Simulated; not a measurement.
Results of a calculation; reference values are marked as such.
Kinetic energies: the exact non-interacting value of the Kohn-Sham orbitals and orbital-free approximations, as 100 (|E| - |E exact|)/|E exact|, negative where the magnitude is too small. Species: Sr2+ [Kr]; Ba9+ [Kr] 4d10 5s1. Level of theory: non-relativistic Kohn-Sham, r2SCAN, spin-polarised, spherical densities, point nucleus; meta-GGA in the generalised Kohn-Sham scheme (a radial shooting solver on a logarithmic mesh with Libxc functionals). Every spin shell is full or empty, so the densities are truly spherical. Functionals are evaluated on that one density, not self-consistently.

| functional | Sr2+ | Ba9+ |
|---|---|---|
| exact (hartree) | 3131.15 | 7864.06 |
| Thomas-Fermi | -5.75 | -5.14 |
| TF + vW | +39.81 | +35.07 |
| TF + vW/9 | -0.68 | -0.68 |
| revAPBEK | +0.36 | +0.27 |
| Perdew 92 | -0.67 | -0.67 |
| Pearson | -1.01 | -0.90 |
| LKT | +21.38 | +18.48 |
| DePristo-Kress | -0.04 | -0.12 |

Cost: of two timed runs behind this, the shorter took 0.18 s of wall time and the longer 0.2 s, on one thread (processor not recorded).
